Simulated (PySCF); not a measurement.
Several orderings of computed values.

Each SMILES stands for a single optimised conformer of the isolated species, non-relativistic unless stated. Electronic properties by PySCF.

Dipoles, sizes and rotational constants follow the conformer. The torsions of the flexible species, by atom-mapped SMILES:
- `[CH3:1]/[C:2]([F:3])=[CH:4]/[C:5]([F:6])([F:7])[CH2:8][F:9]`: C2–C4–C5–F6 -123°, C4–C5–C8–F9 180°
- `[SiH3:1][C:2]#[C:3][SiH2:4][CH:5]([Cl:6])[Cl:7]`: C3–Si4–C5–Cl6 -63°
- `[CH:1]#[C:2]/[CH:3]=[CH:4]/[CH2:5][F:6]`: C3–C4–C5–F6 0°
- `[CH3:1][Si@H:2]([F:3])[SiH2:4][CH2:5][F:6]`: C1–Si2–Si4–C5 -52°, Si2–Si4–C5–F6 -47°
- `[CH3:1][N:2]([CH3:3])[Si@H:4]([F:5])[NH:6][SiH2:7][CH2:8][F:9]`: C1–N2–Si4–F5 -39°, N2–Si4–N6–Si7 -179°, Si4–N6–Si7–C8 175°, N6–Si7–C8–F9 51°
- `[CH3:1][S:2][Si@@H:3]1[CH2:4][SiH2:5][Si@H:6]1[Cl:7]`: C1–S2–Si3–C4 168°
- `[CH2:1]=[CH:2][Si@@H:3]([Cl:4])[SiH2:5][S:6][SiH3:7]`: C1–C2–Si3–Cl4 -154°, C2–Si3–Si5–S6 61°, Si3–Si5–S6–Si7 167°
- `[SiH3:1][C@@H:2]1[CH2:3][S:4][Si@H:5]1[SiH2:6][Cl:7]`: S4–Si5–Si6–Cl7 -179°

The conformers of `Cl[SiH2][Si@@H]1C[SiH2]CS1` aren't listed.

Problem. Rank by smallest rotational constant, lowest first (GFN2-xTB).
A. `C[Si@@H]([SiH2]CF)F`
B. `C/C(F)=C/C(F)(F)CF`
C. `C#C/C=C/CF`
D. `CN(C)[Si@H](F)N[SiH2]CF`
E. `[SiH3]C#C[SiH2]C(Cl)Cl`

Solution. E (0.398 GHz), D (0.468 GHz), B (0.848 GHz), A (1.042 GHz), C (1.425 GHz).

Problem. Rank by dipole moment, lowest first (CAM-B3LYP/def2-SVPD at GFN2-xTB geometries).
A. `CS[Si@@H]1C[SiH2][Si@H]1Cl`
B. `C=C[Si@@H](Cl)[SiH2]S[SiH3]`
C. `C#C/C=C/CF`
D. `C/C(F)=C/C(F)(F)CF`

Solution. A (0.46 D), B (1.34 D), C (1.81 D), D (4.73 D).

Problem. Give the two extremes of that set in atomic units.

Solution. `CS[Si@@H]1C[SiH2][Si@H]1Cl`: 0.18 au; `C/C(F)=C/C(F)(F)CF`: 1.86 au.

Problem. Rank by lowest triplet excitation (Tamm–Dancoff), highest first (TDA CAM-B3LYP/def2-SVPD at GFN2-xTB geometries).
A. `CS[Si@@H]1C[SiH2][Si@H]1Cl`
B. `[SiH3][C@@H]1CS[Si@H]1[SiH2]Cl`
C. `C[Si@H](F)[SiH2]CF`
D. `C#C/C=C/CF`
E. `C=C[Si@@H](Cl)[SiH2]S[SiH3]`
F. `Cl[SiH2][Si@@H]1C[SiH2]CS1`

Solution. C (5.75 eV), F (4.78 eV), B (4.38 eV), E (4.28 eV), A (4.01 eV), D (3.49 eV).

Problem. Give the two extremes of that set in kJ/mol.

Solution. `C#C/C=C/CF`: 337 kJ/mol; `C[Si@H](F)[SiH2]CF`: 555 kJ/mol.

Problem. Rank by lowest singlet excitation, highest first (TDDFT CAM-B3LYP/def2-SVPD at GFN2-xTB geometries).
A. `[SiH3][C@@H]1CS[Si@H]1[SiH2]Cl`
B. `CS[Si@@H]1C[SiH2][Si@H]1Cl`
C. `C=C[Si@@H](Cl)[SiH2]S[SiH3]`
D. `C/C(F)=C/C(F)(F)CF`
E. `C[Si@H](F)[SiH2]CF`

Solution. D (7.37 eV), E (6.58 eV), C (5.49 eV), A (4.71 eV), B (4.48 eV).

Problem. By how much do the two ends of that ranking differ?

Solution. By 2.89 eV, between `C/C(F)=C/C(F)(F)CF` and `CS[Si@@H]1C[SiH2][Si@H]1Cl`.

Problem. Rank by HOMO energy, highest first (CAM-B3LYP/def2-SVPD at GFN2-xTB geometries).
A. `[SiH3][C@@H]1CS[Si@H]1[SiH2]Cl`
B. `C/C(F)=C/C(F)(F)CF`
C. `CS[Si@@H]1C[SiH2][Si@H]1Cl`
D. `C#C/C=C/CF`

Solution. C (-7.95 eV), A (-8.07 eV), D (-8.37 eV), B (-9.63 eV).

Problem. Give the two extremes of that set in hartree.

Solution. `C/C(F)=C/C(F)(F)CF`: -0.354 Eh; `CS[Si@@H]1C[SiH2][Si@H]1Cl`: -0.292 Eh.

Problem. Rank by static isotropic polarisability, lowest first (CAM-B3LYP/def2-SVPD at GFN2-xTB geometries).
A. `C=C[Si@@H](Cl)[SiH2]S[SiH3]`
B. `[SiH3][C@@H]1CS[Si@H]1[SiH2]Cl`
C. `C#C/C=C/CF`
D. `C[Si@H](F)[SiH2]CF`

Solution. C (63.0 au), D (79.5 au), B (135.9 au), A (140.5 au).

Problem. Give the two extremes of that set as polarisability volumes in Å³.

Solution. `C#C/C=C/CF`: 9.33 Å³; `C=C[Si@@H](Cl)[SiH2]S[SiH3]`: 20.82 Å³.

Time and hardware: 9 timed runs behind this (inputs of 11 to 21 atoms) took 16 s to 2.3 min of wall time each (median 68 s), on one thread of Arm Neoverse N1 or Arm Neoverse V2 (where recorded). Some hosts were shared with other jobs.
